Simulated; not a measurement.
Computed with an electronic-structure code on PBE0-D4/def2-TZVP structures; ΔE is electronic, products minus reactants. CBS: MP2 limit from def2 TZ/QZ plus the TZ coupled-cluster correction, frozen cores. Elements past krypton have def2 core potentials. For I, In outer-core shells are correlated without core-valence functions, which leaves a few kJ/mol of doubt a bond. One conformer a species, not always the lowest.

Consider the redistribution: `[F][In]([F])[SiH3]` + `CB(O)[SiH2]I` → `[F][In]([F])[I]` + `CB(O)[SiH2][SiH3]`.

```
             level  ΔE (kcal/mol)
     HF/def2-TZVPP           -1.4
SCS-MP2/def2-TZVPP            1.6
   CCSD/def2-TZVPP            0.5
CCSD(T)/def2-TZVPP            0.3
     HF/def2-QZVPP           -1.5
    MP2/def2-QZVPP            2.2
      HF/CBS(def2)           -1.6
    CCSD/CBS(def2)            0.9
```

Q: What does CCSD(T)/CBS give? (An estimate is asked.)

A: The calculation gave: +0.7 kcal/mol. The listed levels differ from it by -2.1, 0.9, -0.2, -0.4, -2.2, 1.5, -2.3, 0.2 kcal/mol.

Largest T1 diagnostic among the species: 0.016.

In def2-TZVPP, CCSD(T) changes the Hartree–Fock value by +1.7 kcal/mol (the triples alone add −0.2 kcal/mol) and MP2 changes it by +3.4 kcal/mol.

CCSD(T)/CBS has its own doubt, a few kJ/mol and more with outer-core shells, so smaller differences from it don't rank the levels.

Wall-clock times of runs on species here (4 to 14 atoms): PBE0-D4/def2-TZVPP single point (4 runs), 1.2 to 3 s each on 2 to 4 threads; CCSD(T)/def2-TZVPP single point (4 runs), 2.5 s to 7.2 min each on 2 to 4 threads, plus one NVIDIA H100 GPU for one of the runs. They ran on various AMD EPYC and Intel Xeon processors. The hosts and some GPUs were shared, and the program was a development build.
